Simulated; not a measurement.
Program: an electronic-structure code.

Input file:

```yaml
accuracy: low
crystal:
  lattice:
    - [5.048742, 0.0, 0.0]
    - [0.0, 10.097485, 0.0]
    - [0.0, 0.0, 18.195561]
  atoms:
    - { symbol: H, position: [0.4277868, 0.0, 0.0549585] }
    - { symbol: H, position: [0.0722132, 0.0, 0.0549585] }
    - { symbol: H, position: [0.9277868, 0.0, 0.0549585] }
    - { symbol: H, position: [0.5722132, 0.0, 0.0549585] }
    - { symbol: H, position: [0.4277868, 0.25, 0.0549585] }
    - { symbol: H, position: [0.0722132, 0.25, 0.0549585] }
    - { symbol: H, position: [0.9277868, 0.25, 0.0549585] }
    - { symbol: H, position: [0.5722132, 0.25, 0.0549585] }
    - { symbol: H, position: [0.4277868, 0.5, 0.0549585] }
    - { symbol: H, position: [0.0722132, 0.5, 0.0549585] }
    - { symbol: H, position: [0.9277868, 0.5, 0.0549585] }
    - { symbol: H, position: [0.5722132, 0.5, 0.0549585] }
    - { symbol: H, position: [0.4277868, 0.75, 0.0549585] }
    - { symbol: H, position: [0.0722132, 0.75, 0.0549585] }
    - { symbol: H, position: [0.9277868, 0.75, 0.0549585] }
    - { symbol: H, position: [0.5722132, 0.75, 0.0549585] }
    - { symbol: C, position: [0.25, 0.0, 0.0898406] }
    - { symbol: C, position: [0.75, 0.0, 0.0898406] }
    - { symbol: C, position: [0.25, 0.25, 0.0898406] }
    - { symbol: C, position: [0.75, 0.25, 0.0898406] }
    - { symbol: C, position: [0.25, 0.5, 0.0898406] }
    - { symbol: C, position: [0.75, 0.5, 0.0898406] }
    - { symbol: C, position: [0.25, 0.75, 0.0898406] }
    - { symbol: C, position: [0.75, 0.75, 0.0898406] }
    - { symbol: C, position: [0.25, 0.125, 0.138891] }
    - { symbol: C, position: [0.75, 0.125, 0.138891] }
    - { symbol: C, position: [0.25, 0.375, 0.138891] }
    - { symbol: C, position: [0.75, 0.375, 0.138891] }
    - { symbol: C, position: [0.25, 0.625, 0.138891] }
    - { symbol: C, position: [0.75, 0.625, 0.138891] }
    - { symbol: C, position: [0.25, 0.875, 0.138891] }
    - { symbol: C, position: [0.75, 0.875, 0.138891] }
    - { symbol: C, position: [0.0, 0.125, 0.1879414] }
    - { symbol: C, position: [0.5, 0.125, 0.1879414] }
    - { symbol: C, position: [0.0, 0.375, 0.1879414] }
    - { symbol: C, position: [0.5, 0.375, 0.1879414] }
    - { symbol: C, position: [0.0, 0.625, 0.1879414] }
    - { symbol: C, position: [0.5, 0.625, 0.1879414] }
    - { symbol: C, position: [0.0, 0.875, 0.1879414] }
    - { symbol: C, position: [0.5, 0.875, 0.1879414] }
    - { symbol: C, position: [0.0, 0.0, 0.2369919] }
    - { symbol: C, position: [0.5, 0.0, 0.2369919] }
    - { symbol: C, position: [0.0, 0.25, 0.2369919] }
    - { symbol: C, position: [0.5, 0.25, 0.2369919] }
    - { symbol: C, position: [0.0, 0.5, 0.2369919] }
    - { symbol: C, position: [0.5, 0.5, 0.2369919] }
    - { symbol: C, position: [0.0, 0.75, 0.2369919] }
    - { symbol: C, position: [0.5, 0.75, 0.2369919] }
    - { symbol: C, position: [0.25, 0.0484534, 0.283844] }
    - { symbol: C, position: [0.75, 0.0484534, 0.283844] }
    - { symbol: C, position: [0.25, 0.2015466, 0.2640589] }
    - { symbol: C, position: [0.75, 0.2015466, 0.2640589] }
    - { symbol: C, position: [0.25, 0.5484534, 0.283844] }
    - { symbol: C, position: [0.75, 0.5484534, 0.283844] }
    - { symbol: C, position: [0.25, 0.7015466, 0.2640589] }
    - { symbol: C, position: [0.75, 0.7015466, 0.2640589] }
    - { symbol: H, position: [0.25, 0.2395591, 0.3207134] }
    - { symbol: H, position: [0.75, 0.2395591, 0.3207134] }
    - { symbol: H, position: [0.25, 0.5104409, 0.3404985] }
    - { symbol: H, position: [0.75, 0.5104409, 0.3404985] }
    - { symbol: H, position: [0.25, 0.7395591, 0.3207134] }
    - { symbol: H, position: [0.75, 0.7395591, 0.3207134] }
    - { symbol: P, position: [0.0121919, 0.7500784, 0.4612349] }
    - { symbol: H, position: [-0.152533, 0.6360917, 0.4729411] }
    - { symbol: H, position: [0.2919793, 0.7357459, 0.4729411] }
    - { symbol: H, position: [-0.1028706, 0.8783976, 0.4729411] }
basis:
  ecutwfc: 420.0
kpoints:
  mp_grid: { grid: [2, 1, 1] }
hamiltonian:
  xc: pbe
  dispersion: d3bj
  pseudopotentials: { kind: paw, paw: { folder: soft_1 } }
scf:
  occupations: { method: fermi_dirac, width: 0.02 }
  lower_state_search: "off"
  max_iter: 67
md:
  timestep: 3.0
  n_steps: 25
  ensemble: nve
  initial_velocities: zero
  seed: 912210
  initial_site_velocities:
    - { site: 62, velocity: [0.0, 0.0, -0.053273] }
    - { site: 63, velocity: [0.0, 0.0, -0.053273] }
    - { site: 64, velocity: [0.0, 0.0, -0.053273] }
    - { site: 65, velocity: [0.0, 0.0, -0.053273] }
  constraints:
    - { sites: [0, 1, 2, 3, 4, 5, 6, 7, 8, 9, 10, 11, 12, 13, 14, 15, 16, 17, 18, 19, 20, 21, 22, 23, 24, 25, 26, 27, 28, 29, 30, 31] }
  masses: [{ species: H, mass: 0.0 }]
```

Command:

```bash
$ dft run input.yaml --threads 2 --pin off --max-ram 5120MiB --backend cpu --events-out ev --progress --plain --runs-dir out
```

Task: What happens when this is run?

Result: The program refused the input.

```
Error: invalid value for `md.masses[].mass`: must be finite and > 0; got 0 u
```

Timing: a run of the PBE-D3(BJ) dynamics calculation behind this (66 atoms in its input) lasted 0.03 s of wall time on 2 threads of Arm Neoverse V1. The host was shared with other jobs. The program was a development build.
